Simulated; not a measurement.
Reactions of C₂H₇FOSi, SMILES `C[SiH](F)CO`.

Program: an electronic-structure code. Geometries: PBE0-D4/def2-TZVP. ΔE: electronic, gas phase. CCSD(T)/CBS is the MP2 limit (def2-TZVPP, def2-QZVPP) plus CCSD(T) − MP2 in def2-TZVPP, frozen cores. This one scheme is used for every species. Functionals use def2-TZVPP. B3LYP here is the variant with VWN-RPA as its local correlation; programs differ in this. Elements past krypton have def2 core potentials. For W outer-core shells are correlated without core-valence functions, which leaves a few kJ/mol of doubt a bond. One conformer a species, not always the lowest.

```
                                                                         reaction  CCSD(T)/CBS(def2) (kcal/mol)
                      `C[SiH](F)CO` + `[NH2][AlH2]` → `OC[NH][AlH2]` + `C[SiH2]F`                           7.2
                                       `C[SiH](F)CO` + PH₃ → `C[SiH](F)P` + CH₃OH                          -7.7
                           `C[SiH](F)CO` + `N[SiH3]` → `C[SiH](F)N[SiH3]` + CH₃OH                             ?
                         `C[SiH](F)CO` + `N=C(F)C=O` → `C[Si](F)(F)CO` + `N=CC=O`                             ?
                         `C[SiH](F)CO` + `CO[SiH2]S` → `CO[SiH2]SC` + `OC[SiH2]F`                          13.5
                                        `C[SiH](F)CO` + NH₃ → `C[SiH](F)CN` + H₂O                             ?
                                   `C[SiH](F)CO` + CH₃NH₂ → `CN[SiH](C)F` + CH₃OH                         -20.7
`C[SiH](F)CO` + `[OH][W]([F])(=[S])=[S]` → `C[O][W]([F])(=[S])=[S]` + `OC[SiH2]F`                          21.8
                                       `C[SiH](F)CO` + `BO` → `BOCO` + `C[SiH2]F`                           8.4
                                `C[SiH](F)CO` + `CCCOC` → `CC[SiH](C)F` + `COCCO`                          -6.8
```

Q: Fill in the missing values. (Estimate.)

A: the program gave: `C[SiH](F)CO` + `N[SiH3]` → `C[SiH](F)N[SiH3]` + CH₃OH: -22.9 kcal/mol; `C[SiH](F)CO` + `N=C(F)C=O` → `C[Si](F)(F)CO` + `N=CC=O`: -48.6 kcal/mol; `C[SiH](F)CO` + NH₃ → `C[SiH](F)CN` + H₂O: -5.8 kcal/mol.

Largest T1 diagnostic: 0.022, for `[OH][W]([F])(=[S])=[S]`.

Wall times of runs on species here (3 to 15 atoms): PBE0-D4/def2-TZVPP single point (27 runs), 0.2 to 12 s each on 2 to 8 threads, plus one NVIDIA H100 GPU for one of the runs; MP2/def2-QZVPP single point (19 runs), 4.9 to 52 s each on 2 to 8 threads, plus one NVIDIA H100 GPU for 2 of the runs; CCSD(T)/def2-QZVPP single point (8 runs), 1.4 to 87 s each on 2 to 4 threads, plus one NVIDIA H100 GPU for one of the runs; PBE0-D4/def2-TZVP vibrational analysis (23 runs), 0.8 s to 3.6 min each on 2 to 8 threads, plus one NVIDIA H100 GPU for 2 of the runs. They ran on various AMD EPYC, Arm Neoverse and Intel Xeon processors (where recorded). Some hosts and some GPUs were shared, and the program was a development build.
